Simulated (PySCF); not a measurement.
## A series of derivatives of C[N+]1(C)CC[CH2][GaH2-]1

Parent skeleton `[CH3:1][N+:2]1([CH3:3])[CH2:4][CH2:5][CH2:6][GaH2-:7]1`; one hydrogen on atom 4 is replaced by X. Hydrogens on one atom are averaged.

- geometry: PBE0-D3(BJ)/def2-SVP
- PBE0/pcSseg-1 with gauge-including orbitals
- code: PySCF 2.14.0 with density-fitted response routines
- one averaged value for each set of equivalent atoms, in vacuum, a single conformation, no relativistic terms

Chemical shifts δ = σref − σ; TMS for ¹³C (σref 184.41) and ¹H (σref 31.27); ¹⁵N (σref 265.67) against NH3; GaH4- for ⁷¹Ga (σref 1710.18), all at this level.

Parent (X = H): C1 48.0, N2 50.7, C3 48.0, C4 64.8, C5 28.2, C6 7.1, Ga7 310.4, H(C1) 2.29, H(C3) 2.29 ppm. Effects are Δδ = δ(X) − δ(H), positive for deshielding.

**Question.** Give Δδ (ppm) for X = OC2H5, BMe2, B(OH)2, CH2SiH3, OSiH3, OGeH3, allyl.

**Answer.** 
```csv
X,SMILES,C1,N2,C3,C4,C5,C6,Ga7,H(C1),H(C3)
OC2H5,CCO[C@@H]1C[CH2][GaH2-][N+]1(C)C,-5.2,+14.4,-1.5,+35.0,+0.0,-5.1,-4.8,+0.16,-0.09
BMe2,CB(C)[C@H]1C[CH2][GaH2-][N+]1(C)C,+2.3,+5.2,-0.4,+12.4,+0.3,+1.7,-6.5,+0.00,+0.14
B(OH)2,C[N+]1(C)[GaH2-][CH2]C[C@H]1B(O)O,+0.6,-2.1,-7.4,-6.4,+4.0,-1.1,+8.3,+0.43,+0.19
CH2SiH3,C[N+]1(C)[GaH2-][CH2]C[C@H]1C[SiH3],-9.5,+2.5,-1.3,+4.0,+5.9,-3.4,+15.8,-0.25,+0.06
OSiH3,C[N+]1(C)[GaH2-][CH2]C[C@@H]1O[SiH3],-5.2,+17.1,-2.0,+32.1,+5.1,-5.4,-7.9,+0.17,-0.12
OGeH3,C[N+]1(C)[GaH2-][CH2]C[C@@H]1[O][GeH3],-5.5,+18.6,-1.7,+32.8,+5.9,-5.4,-10.3,+0.18,-0.12
allyl,C=CC[C@@H]1C[CH2][GaH2-][N+]1(C)C,-8.6,+0.0,-1.1,+4.2,+3.2,-3.1,+19.6,-0.23,+0.12
```

**Question.** Which position responds most, and to which substituents?

**Answer.** C4: from -6.4 ppm with B(OH)2 to +35.0 ppm with OC2H5.

Experimental scales use liquid or dissolved standards, which lie at an offset from isolated NH3 (liquid NH3: subtract about 20 ppm).

Cost: 8 timed runs behind this (PBE0/pcSseg-1 NMR shielding; inputs of 21 to 29 atoms) took 2.1 to 4.8 min of wall time each (median 3.1 min), on one thread of various Arm Neoverse and Intel Xeon processors (where recorded). Some hosts were shared with other jobs.
